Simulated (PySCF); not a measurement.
Compound: C6H10P2Se.
Structure used (PBE0-D3(BJ)/def2-SVP), in Å, numbered top down from 1:
```
atom  x, y, z in Å
C1     2.2752   -1.9505    0.6000
C2     1.9463   -0.7866    0.6709
C3     1.5360    0.6012    0.7051
P4     0.1216    1.0483   -0.4132
C5     0.4661    0.1807   -1.9723
Se6   -0.0511    3.1340   -0.5865
C7    -1.3406    0.1942    0.2946
C8    -2.4084    0.9509    0.5800
P9    -1.3530   -1.6500    0.3778
H10    2.5684   -2.9827    0.5467
H11    2.3552    1.2690    0.3911
H12    1.2328    0.9227    1.7147
H13   -0.3843    0.3558   -2.6455
H14    0.6054   -0.8976   -1.8076
H15    1.3700    0.6210   -2.4157
H16   -3.3297    0.5145    0.9788
H17   -2.3745    2.0349    0.4101
H18   -0.6300   -1.8044    1.5974
H19   -2.6361   -1.7521    0.9959
```

Computed with PySCF at PBE0/pcSseg-1, non-relativistic, on one gas-phase PBE0-D3(BJ)/def2-SVP geometry that isn't relaxed in the solvent. The solvent is an IEF-PCM continuum (cavity from Bondi-type radii × 1.2). Specific hydrogen bonds and non-electrostatic terms are outside this model. Spin–orbit coupling is left out although an atom past zinc is present.

Gas phase at PBE0/pcSseg-1: HOMO -6.13 eV, LUMO -1.10 eV, dipole 3.73 D.

Problem. What does the continuum do to the energy, the frontier levels and the dipole at PBE0/pcSseg-1 in cyclohexane and dimethylsulfoxide?

Solution. 
```tsv
solvent	ε	E(solvent) − E(gas) (kJ/mol)	polarisation term (kJ/mol)	distortion of the solute (kJ/mol)	HOMO (eV)	LUMO (eV)	dipole (D)
cyclohexane	2.017	-15.09	-16.16	1.07	-6.26	-1.02	4.38
dimethylsulfoxide	46.83	-38.11	-45.19	7.08	-6.51	-0.94	5.43
```

The first energy column is the sum of the next two and covers electrostatics alone. From cyclohexane to dimethylsulfoxide the lowering changes by a factor 2.53, Onsager's factor (ε − 1)/(2ε + 1) by 2.40 and ε itself by 23.2.

Problem. Which radius a makes the point-dipole formula ΔE = −[(ε − 1)/(2ε + 1)]·μ²/a³ give the value in dimethylsulfoxide, with the gas-phase dipole?

Solution. μ = 1.466 au and |ΔE| = 0.01452 Eh give a = 2.20 Å; the farthest nucleus lies 3.97 Å from the centroid of the nuclei, so such a sphere wouldn't even hold the nuclei. The formula assumes a rigid point dipole at the centre of a sphere.

Problem. Give the dipole vector in the frame of the coordinates (D, pointing from negative to positive charge), gas and dimethylsulfoxide.

Solution. Gas (-0.26, -3.62, 0.84), solvent (-0.38, -5.27, 1.26). Its length changes by +46 % and its direction by less than 1°.

Problem. Which Hirshfeld charges (PBE0/pcSseg-1) respond most in cyclohexane (means over atoms taken as equivalent)?

Solution. 
```tsv
atoms	environment	gas (e)	solvent (e)	change
Se6	selenium bonded to P	-0.297	-0.328	-0.031
H10	alkyne hydrogen	+0.100	+0.104	+0.004
P4	phosphorus bonded to 3 C and Se	+0.333	+0.337	+0.004
H16	vinylic hydrogen	+0.055	+0.059	+0.004
H18/H19	P–H hydrogen	-0.010	-0.006	+0.004
H12	methylene hydrogen	+0.064	+0.067	+0.003
H11	methylene hydrogen	+0.063	+0.066	+0.003
H13/H14/H15	methyl hydrogen	+0.050	+0.053	+0.003
P9	phosphine phosphorus	+0.086	+0.084	-0.002
C2	alkyne carbon	-0.038	-0.040	-0.002
C5	sp3 carbon bound to phosphorus	-0.159	-0.157	+0.002
C3	sp3 carbon bound to phosphorus	-0.095	-0.093	+0.002
```

Run times: 3 timed runs behind this (PBE0/pcSseg-1 NMR shielding; inputs of 19 atoms) took 55 to 60 s of wall time each, on one thread of Arm Neoverse V1. The hosts were shared, so the times are rough.
